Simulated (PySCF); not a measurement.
# [Tb(NC)2]+ at several levels of theory

Computed with PySCF 2.14.0 (density fitting, no spin-orbit coupling) at the geometry relaxed with PBE0:

```xyz
5
[Tb(NC)2]+ (singlet in the valence; each metal's 4f electrons, 8 of them, lie in its core potential, out of spins and levels)
Tb    0.0000    0.0000   -0.5681
N     1.7427    0.0000    0.6244
C     2.7112    0.0000    1.3290
N    -1.7427    0.0000    0.6244
C    -2.7112    0.0000    1.3290
```

```tsv
level	basis	state	HOMO (eV)	gap (eV)	charge on Tb1 (e)	population of f-type functions on Tb1 (polarisation alone where 4f lies in the core)	dipole about the centre of mass (D)	largest force component (eV/Å)
PBE0	Tb lcecp-1-SVP with ECP54, N def2-SVP, C def2-SVP	singlet	-12.81	4.46	1.59	0.05	7.61	0.00
revPBE	the same	singlet	-11.23	2.15	1.46	0.05	7.21	1.28
BLYP	the same	singlet	-11.17	1.95	1.40	0.05	7.15	1.07
```

In the lcecp rows the 4f levels are missing from HOMO and gap, and the state counts the valence alone.

Charges are Mulliken's, which hang on the basis. The relaxation used the grid (50, 194), these runs (75, 302) or, all-electron (x2c bases, spin-free X2C Hamiltonian), (99, 590).

Question: What does PBE0 with Tb lcecp-1-TZVP with ECP54, N def2-TZVP, C def2-TZVP give here?

Answer: state singlet, HOMO (eV) -12.90, gap (eV) 4.60, charge on Tb1 (e) 1.89, population of f-type functions on Tb1 (polarisation alone where 4f lies in the core) 0.05, dipole about the centre of mass (D) 7.63, largest force component (eV/Å) 0.69. Time: 8.6 s on 2 threads of Arm Neoverse V2, with other jobs on the host, from free ions and atoms.

In the first row's basis the gap widens with exact exchange: 2.0 to 2.1 eV for BLYP, revPBE (none); 4.5 eV for PBE0 (a fixed share).

An lcecp potential fixes the number of 4f electrons, so in runs with it no electron can move into or out of that shell.
